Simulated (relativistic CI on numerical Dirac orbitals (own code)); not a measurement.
**Cm⁶⁺: computed level list**

Computed by Dirac-Coulomb-Breit CI, separate exchange-only KLI orbitals for each configuration, QED by a radiative potential, valence Slater integrals scaled by 0.85 (own radial code, finite nucleus).

Configuration list (outside the closed core [Rn]): 5f⁴.

The lowest level is 5f⁴ ⁵I4, with 77 % of that term; Hund's rules for 5f⁴ give ⁵I with J = 4, in agreement.

```csv
No.,Configuration,Term,J,E (eV),%,Next component (%),Landé g
1,5f⁴,⁵I,4,0.0000,77,20 ³H,0.653
2,5f⁴,⁵I,5,0.8717,89,10 ³H,0.914
3,5f⁴,⁵I,6,1.5711,83,11 ³K,1.048
4,5f⁴,⁵F,2,1.6708,31,22 ³F,0.938
5,5f⁴,⁵I,7,2.0818,61,27 ³K,1.108
6,5f⁴,⁵F,1,2.1088,76,21 ³D,0.138
7,5f⁴,³G,4,2.1795,28,15 ³H,1.016
8,5f⁴,⁵I,8,2.4729,38,34 ³K,1.131
9,5f⁴,⁵F,3,2.4871,58,22 ³G,1.115
10,5f⁴,⁵G,2,2.6353,56,20 ⁵F,0.596
11,5f⁴,⁵S,2,2.7693,53,26 ³P,1.644
12,5f⁴,⁵G,3,2.7710,53,20 ³G,0.955
13,5f⁴,³K,6,2.9938,79,13 ⁵I,0.898
14,5f⁴,³G,5,3.1854,31,26 ⁵F,1.192
15,5f⁴,³L,7,3.2173,53,29 ⁵I,0.988
16,5f⁴,⁵F,4,3.3661,67,11 ³H,1.231
17,5f⁴,³M,8,3.4895,41,35 ⁵I,1.043
18,5f⁴,⁵G,4,3.8653,63,24 ³H,1.039
19,5f⁴,⁵F,2,3.9375,31,24 ¹D,1.138
20,5f⁴,³G,3,3.9818,52,27 ⁵G,0.891
21,5f⁴,⁵D,0,4.0734,54,44 ³P,
22,5f⁴,⁵F,5,4.0757,51,20 ⁵G,1.267
23,5f⁴,³P,1,4.2314,58,25 ³D,1.021
24,5f⁴,³F,2,4.2952,35,33 ¹D,1.091
25,5f⁴,³I,5,4.4001,55,21 ¹H,0.950
26,5f⁴,³L,8,4.4697,65,28 ¹L,1.007
27,5f⁴,³M,9,4.5179,63,37 ³L,1.047
28,5f⁴,³F,4,4.5375,49,16 ⁵D,1.199
29,5f⁴,³D,3,4.5543,45,26 ³F,1.256
30,5f⁴,³H,5,4.5575,46,43 ⁵G,1.129
```

Energies count from the lowest computed level.

The mean weight of the leading LS term, summed over parents, in these 30 levels is 55 %, and that of the leading jj configuration (from the same eigenvectors) 71 %, so jj coupling describes them better and the LS labels are nominal.

One configuration and one scale for all Slater integrals: terms of lower spin can come out thousands of cm⁻¹ low, and their order can be wrong.

LS names give the leading component of a level, which can be under half, so a name can repeat, a term be missing and a line seem to break the LS rules.

Time and hardware: the run behind this took 0.38 s of wall time on one thread (processor not recorded).
